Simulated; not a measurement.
Reactions of H3IOSi, SMILES `O[SiH2]I`.

Isolated molecules relaxed with PBE0-D4/def2-TZVP; ΔE leaves out vibrations. CCSD(T)/CBS adds triple-zeta CCSD(T) − MP2 to the extrapolated MP2 energy (def2 sets, frozen cores). This one scheme is used for every species, atoms too. DFT in def2-TZVPP. No spin–orbit coupling; open shells (•) take unrestricted orbitals. Spin–orbit coupling would lower the free atoms: a little for O, Si; strongly for I. Elements past krypton have def2 core potentials. For Ga, I outer-core shells are correlated without core-valence functions, so the limit isn't a true one: a few kJ/mol of doubt a bond, and 10 to 20 or more in all where bonds break to atoms. Scalar relativity is left out up to krypton. One conformer a species, not always the lowest. Close contacts that the SMILES don't draw, and that count in the energies: O···B 1.68 Å in `BCO`.

```csv
reaction,CCSD(T)/CBS(def2) (kcal/mol)
`O[SiH2]I` + `N[Si](O)(O)O` → `O[SiH2]N[Si](O)(O)O` + HI,3.0
`O[SiH2]I` + `BCC[SiH3]` → `[SiH3]C[SiH2]I` + `BCO`,30.5
`O[SiH2]I` → 3 H• + I• + O• + Si•,454.8
`O[SiH2]I` + `C[CH2][GaH][NH2]` → `[NH2][GaH][SiH2]O` + `CCI`,?
`O[SiH2]I` + `CN[SiH2]F` → `CN([SiH2]O)[SiH2]F` + HI,?
`O[SiH2]I` + SiH₄ → `[SiH3][SiH2]I` + H₂O,20.9
```

Task: Fill in the missing values. (Estimate.)

Result: Computed: `O[SiH2]I` + `C[CH2][GaH][NH2]` → `[NH2][GaH][SiH2]O` + `CCI`: +25.7 kcal/mol; `O[SiH2]I` + `CN[SiH2]F` → `CN([SiH2]O)[SiH2]F` + HI: +5.0 kcal/mol.

Largest T1 diagnostic: 0.014, for `[NH2][GaH][SiH2]O`.

Wall-clock times of runs on species here (2 to 14 atoms): PBE0-D4/def2-TZVPP single point (15 runs), 0.2 to 14 s each on 2 to 4 threads, plus one NVIDIA H100 GPU for 2 of the runs; PBE0-D4/def2-TZVP vibrational analysis (11 runs), 0.8 s to 3.2 min each on 2 to 4 threads, plus one NVIDIA H100 GPU for one of the runs. They ran on various AMD EPYC and Arm Neoverse processors (where recorded). Some hosts and some GPUs were shared with other jobs. The program was a development build.
